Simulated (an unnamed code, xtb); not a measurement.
Final energies of C5H7N (drawn as CC1=CCN=C1), multiplicity 1 in kcal/mol relative to the start "every atom displaced at random, sigma 0.30 A", each level at its own relaxed geometry (xtb for GFN2-xTB, else the unnamed code in def2-TZVP; the unnamed code runs restricted). A few starts can't show that the lowest structure is among them.

The structure taken as zero, at B3LYP (VWN5)-D3(BJ)/def2-TZVP:

```xyz
13

C      1.9099    -0.0511    -0.2433
C      0.4337     0.0280    -0.0411
C     -0.5154    -0.8977    -0.2587
C     -1.8352    -0.2980     0.1102
N     -1.5545     1.0628     0.5616
C     -0.2837     1.2113     0.4647
H      2.2506     0.7079    -0.9532
H      2.4452     0.1270     0.6936
H      2.2077    -1.0283    -0.6233
H     -0.3722    -1.9015    -0.6328
H     -2.3447    -0.8455     0.9112
H     -2.5379    -0.2612    -0.7300
H      0.1965     2.1463     0.7411
```
Charge 0, spin multiplicity 1.

| start | ends at B3LYP (VWN5)-D3(BJ) as | GFN2-xTB | B3LYP (VWN5)-D3(BJ) |
|---|---|---|---|
| positions of C2 and N5 exchanged | lost C–C, C–C, C–N; formed C–N, C–C, C–N (bonds: 3 C–C, 7 C–H, 3 C–N) (Cs) | 57.8 | 65.1 |
| positions of C1 and N5 exchanged | lost C–C, C–H, C–H, C–H …; formed C–C, C–C, C–N, N–H … (bonds: 5 C–C, 4 C–H, 1 C–N, 3 H–N) (Cs) | 116.4 | 99.3 |
| every atom displaced at random, sigma 0.30 A | same bonds (Cs) | 0.0 | 0.0 |
